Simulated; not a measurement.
Be3+, configuration 1s1.

Calculated with a radial shooting solver on a logarithmic mesh with Libxc functionals: scalar-relativistic Kohn-Sham, OLYP, spin-polarised, spherical densities, point nucleus; open shells are filled with parallel spins first.

Energy parts (hartree):
| part | energy |
|---|---|
| total | -7.99460 |
| kinetic | 7.99802 |
| electron-nucleus | -15.99920 |
| Hartree | 1.24701 |
| exchange-correlation | -1.24043 |

Orbitals (lengths in bohr, moments of r in powers of bohr; r(max) is where P^2 peaks):
| orbital | occ. | eigenvalue (hartree) | r(max) |
|---|---|---|---|
| 1s up | 1 | -7.07680 | 0.2491 |

The highest occupied level is 1s up at -192.57 eV. The density falls to 0.001 e/bohr^3 at r = 1.26 bohr. For comparison, the ionisation energy in NIST's Atomic Spectra Database is 217.72 eV (theoretical). In exact Kohn-Sham theory the highest level is minus the ionisation energy, but local and semilocal functionals leave it too shallow, through self-interaction and a potential that decays too fast; potentials with the right tail come closer. Summed over all electrons, <r^2> = 0.1902 bohr^2, which gives a Langevin (diamagnetic) susceptibility term of -0.151 x 10^-6 cm^3/mol.

Timing: the calculation behind this took 0.05 s on one thread (processor not recorded).
